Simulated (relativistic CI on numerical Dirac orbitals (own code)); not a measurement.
Radial Dirac CI calculation of Db I.

Command:

```sh
python run_levels.py task.json out
```

Input:

```
atom Db  Z=105  charge=0  electrons=105
nucleus A=268  rms_radius_fm=5.9599
hamiltonian dirac-coulomb  breit=on  qed=on  c_scale=1
orbitals kli  potential=per-configuration
slater_scale 1
correlation none
mixing on
grid step=0.0125 r_max=323.6
scf mixing=0.9 start=green max_iterations=20 tolerance=1e-06 node_fill=0.05
configurations
  [Rn] 5f14 6d3 7s2
  [Rn] 5f14 6d2 7s2 7p
  [Rn] 5f14 6d 7s2 7p2
  [Rn] 5f14 6d3 7s 7p
  [Rn] 5f14 6d4 7s
end
```

Output:

```
SCF 1: [Rn] 5f14 6d3 7s2
 iter      energy (Ha)   residual   last orbital (Ha)
    1    -39667.569434   2.48e+00     -0.49445
    2    -39541.958367   7.12e+00     -0.14909
    3    -39693.921560   7.58e-01     -0.91805
    4    -39697.323387   7.00e-01     -0.64294
    5    -39697.952776   3.53e-01     -0.62529
    6    -39697.963421   3.33e-01     -0.59801
    7    -39698.035559   1.76e-01     -0.48268
    8    -39698.035395   1.76e-01     -0.48206
    9    -39698.053086   3.99e-02     -0.38671
   10    -39698.053084   4.48e-02     -0.38967
   11    -39698.050042   4.45e-03     -0.35745
   12    -39698.050176   3.15e-03     -0.35806
   13    -39698.050512   2.71e-04     -0.35954
   14    -39698.050486   2.73e-06     -0.35944
   15    -39698.050485   1.18e-06     -0.35944
   16    -39698.050485   3.83e-07     -0.35944
SCF 2: [Rn] 5f14 6d2 7s2 7p
 iter      energy (Ha)   residual   last orbital (Ha)
    1    -39668.505261   2.47e+00     -0.15777
    2    -39549.793921   6.67e+00     -0.09186
    3    -39694.117889   7.05e-01     -0.57016
    4    -39697.253327   7.31e-01     -0.35400
    5    -39697.850147   4.22e-01     -0.33831
    6    -39697.897424   3.60e-01     -0.30283
    7    -39697.998052   1.35e-01     -0.19459
    8    -39697.972075   2.26e-01     -0.23619
    9    -39698.003842   9.08e-02     -0.17169
   10    -39698.004397   5.38e-03     -0.14089
   11    -39698.003281   5.35e-03     -0.13727
   12    -39698.003852   1.55e-03     -0.13894
      ... 39 steps not shown
SCF 5: [Rn] 5f14 6d4 7s
 iter      energy (Ha)   residual   last orbital (Ha)
    1    -39666.736097   2.48e+00     -0.49445
    2    -39536.248959   7.39e+00     -0.13781
    3    -39693.383805   8.07e-01     -0.91427
    4    -39697.098614   7.52e-01     -0.63673
    5    -39697.800538   3.94e-01     -0.61561
    6    -39697.829494   3.50e-01     -0.58083
    7    -39697.919565   1.67e-01     -0.44718
    8    -39697.919442   1.67e-01     -0.44756
    9    -39697.937539   4.39e-02     -0.36169
   10    -39697.929777   4.07e-02     -0.31361
   11    -39697.936497   2.42e-02     -0.34494
   12    -39697.935719   1.98e-03     -0.33524
   13    -39697.935602   3.62e-04     -0.33451
   14    -39697.935577   2.88e-05     -0.33438
   15    -39697.935574   6.23e-06     -0.33437
   16    -39697.935573   1.85e-07     -0.33437
orbital energies (Ha): 5f5/2 -1.0495  5f7/2 -0.9292  6s -3.1814  6p1/2 -2.1333  6p3/2 -1.3000  6d3/2 -0.2559  6d5/2 -0.2157  7s -0.3594
configuration averages (Ha): Dirac-Coulomb, Breit, QED
  6d3 7s2                     -39698.050485   61.734347   44.443650
  6d2 7s2 7p                  -39698.003740   61.734937   44.444081
  6d 7s2 7p2                  -39697.895406   61.735670   44.444604
  6d3 7s 7p                   -39697.905352   61.734116   44.442763
  6d4 7s                      -39697.935573   61.733611   44.442473
levels: no., configuration, term, J, E (cm-1), weight
   1 6d2 7s2 7p             4G*  5/2              0.0  0.53
   2 6d3 7s2                4F   3/2            409.0  0.72
   3 6d3 7s2                4F   5/2           3875.5  0.86
   4 6d2 7s2 7p             4F*  3/2           5261.7  0.35
   5 6d2 7s2 7p             4P*  1/2           6650.0  0.23
   6 6d3 7s2                4P   3/2           6708.1  0.50
   7 6d2 7s2 7p             2D*  5/2           6825.3  0.23
   8 6d3 7s2                4F   7/2           6850.5  0.80
   9 6d2 7s2 7p             4D*  3/2           6992.2  0.32
  10 6d3 7s2                4P   1/2           7022.6  0.66
  11 6d2 7s2 7p             4D*  1/2           7174.8  0.32
  12 6d2 7s2 7p             4G*  7/2           7178.5  0.63
  13 6d3 7s2                4F   9/2           9056.7  0.60
  14 6d3 7s 7p              6G*  3/2          10049.0  0.50
lowest total energy -39591.962061 Ha
end: converged
```

Against the reference input this run has: SCF mixing 0.9, iteration limit 20, SCF tolerance 1e-06. The reference run ends at -39591.962061 Ha with Breit and QED terms. The change (SCF mixing 0.9, iteration limit 20, SCF tolerance 1e-06) leaves the energy and the levels as they were.

With so few configurations and no correlation the model can put configurations in the wrong order; the tabulated ground configuration is [Rn] 5f14 6d3 7s2. Terms and fine structure of an open d or f shell near neutrality can be off by tens of per cent either way.

Run time about 1.6 s of CPU on one thread of Intel Xeon Platinum 8375C (shared host).
